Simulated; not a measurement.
Species: the fermium ion Fm3+. Configuration: [Rn] 5f11.

Method: Dirac Kohn-Sham, PBE, spin-unpolarised, spherical densities, finite nucleus; open shells fill j = l - 1/2 first; Fermi nuclear charge, rms radius 5.89 fm (estimated from 0.836 A^(1/3) + 0.57 fm); computed with a radial shooting solver on a logarithmic mesh with Libxc functionals.

Energy parts (hartree):
total: -34879.5567
kinetic: 44889.7441
electron-nucleus: -91960.6082
Hartree: 12751.2638
exchange-correlation: -559.9563

Orbitals (lengths in bohr, moments of r in powers of bohr; <r^-3> diverges for s and p1/2; r(max) is where P^2 peaks):
1s1/2: occ. 2; eigenvalue (hartree) -5224.543; r(max) 0.006922; <r^2> 0.0002052; <r> 0.01201
2s1/2: occ. 2; eigenvalue (hartree) -1008.988; r(max) 0.04254; <r^2> 0.002977; <r> 0.04948
2p1/2: occ. 2; eigenvalue (hartree) -977.3843; r(max) 0.02952; <r^2> 0.002004; <r> 0.03950
2p3/2: occ. 4; eigenvalue (hartree) -762.5434; <r^-3> 48060; r(max) 0.03955; <r^2> 0.003160; <r> 0.05089
3s1/2: occ. 2; eigenvalue (hartree) -262.0709; r(max) 0.1207; <r^2> 0.01934; <r> 0.1294
3p1/2: occ. 2; eigenvalue (hartree) -247.2598; r(max) 0.1110; <r^2> 0.01719; <r> 0.1208
3p3/2: occ. 4; eigenvalue (hartree) -196.6875; <r^-3> 12370; r(max) 0.1307; <r^2> 0.02321; <r> 0.1412
3d3/2: occ. 4; eigenvalue (hartree) -173.3333; <r^-3> 2221; r(max) 0.09983; <r^2> 0.01722; <r> 0.1211
3d5/2: occ. 6; eigenvalue (hartree) -163.6155; <r^-3> 1620; r(max) 0.1049; <r^2> 0.01880; <r> 0.1270
4s1/2: occ. 2; eigenvalue (hartree) -70.65341; r(max) 0.2676; <r^2> 0.08818; <r> 0.2792
4p1/2: occ. 2; eigenvalue (hartree) -63.73166; r(max) 0.2626; <r^2> 0.08689; <r> 0.2760
4p3/2: occ. 4; eigenvalue (hartree) -50.00338; <r^-3> 3419; r(max) 0.2998; <r^2> 0.1125; <r> 0.3147
4d3/2: occ. 4; eigenvalue (hartree) -39.06244; <r^-3> 586.6; r(max) 0.2864; <r^2> 0.1095; <r> 0.3084
4d5/2: occ. 6; eigenvalue (hartree) -36.62481; <r^-3> 414.9; r(max) 0.2967; <r^2> 0.1173; <r> 0.3195
4f5/2: occ. 6; eigenvalue (hartree) -22.20831; <r^-3> 107.6; r(max) 0.2476; <r^2> 0.1061; <r> 0.3022
4f7/2: occ. 8; eigenvalue (hartree) -21.53127; <r^-3> 99.50; r(max) 0.2520; <r^2> 0.1097; <r> 0.3075
5s1/2: occ. 2; eigenvalue (hartree) -17.05074; r(max) 0.5444; <r^2> 0.3603; <r> 0.5675
5p1/2: occ. 2; eigenvalue (hartree) -14.18443; r(max) 0.5551; <r^2> 0.3835; <r> 0.5842
5p3/2: occ. 4; eigenvalue (hartree) -10.62925; <r^-3> 879.9; r(max) 0.6291; <r^2> 0.4972; <r> 0.6655
5d3/2: occ. 4; eigenvalue (hartree) -6.42702; <r^-3> 129.6; r(max) 0.6656; <r^2> 0.6004; <r> 0.7271
5d5/2: occ. 6; eigenvalue (hartree) -5.90016; <r^-3> 89.84; r(max) 0.6887; <r^2> 0.6470; <r> 0.7547
5f5/2: occ. 6; eigenvalue (hartree) -1.30630; <r^-3> 12.79; r(max) 0.8132; <r^2> 1.331; <r> 1.049
5f7/2: occ. 5; eigenvalue (hartree) -1.22988; <r^-3> 11.45; r(max) 0.8301; <r^2> 1.418; <r> 1.081
6s1/2: occ. 2; eigenvalue (hartree) -3.25687; r(max) 1.139; <r^2> 1.724; <r> 1.242
6p1/2: occ. 2; eigenvalue (hartree) -2.38944; r(max) 1.229; <r^2> 2.116; <r> 1.373
6p3/2: occ. 4; eigenvalue (hartree) -1.81424; <r^-3> 133.3; r(max) 1.437; <r^2> 2.949; <r> 1.621

The highest occupied level is 5f7/2 at -33.467 eV. The density falls to 0.001 e/bohr^3 at r = 3.33 bohr.

The calculation behind this took 0.15 s (wall time) on one thread (processor not recorded).
